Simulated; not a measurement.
`CC(C)(C)[O][GaH2]`, charge 0, multiplicity 1.

Give a relaxed structure at PBE0-D4/def2-TZVP. (Best estimate.)

Computed: 
Z-matrix (Å, degrees):
```
C
C 1 1.524
H 1 1.093 2 111.3
H 1 1.092 2 110.0 3 120.1
H 1 1.094 2 110.7 3 -119.8
C 2 1.522 1 110.2 3 -60.0
C 2 1.524 1 110.4 3 61.9
O 2 1.419 1 110.0 3 -176.6
H 6 1.092 2 110.0 1 -178.5
H 6 1.092 2 110.0 1 -59.4
H 6 1.093 2 111.2 1 61.0
H 7 1.092 2 110.0 1 178.0
H 7 1.094 2 110.7 1 57.9
H 7 1.093 2 111.3 1 -61.9
Ga 8 1.783 2 127.3 1 -61.0
H 15 1.565 8 120.0 2 -0.1
H 15 1.557 8 112.1 2 180.0
```
Point group Cs.
This is one stationary point; other conformers may exist.

Wall time of a run on this molecule (17 atoms): PBE0-D4/def2-TZVP relaxation, 2.3 min. It ran on 4 threads of Arm Neoverse V2. The host was shared with other jobs. The program was a development build.
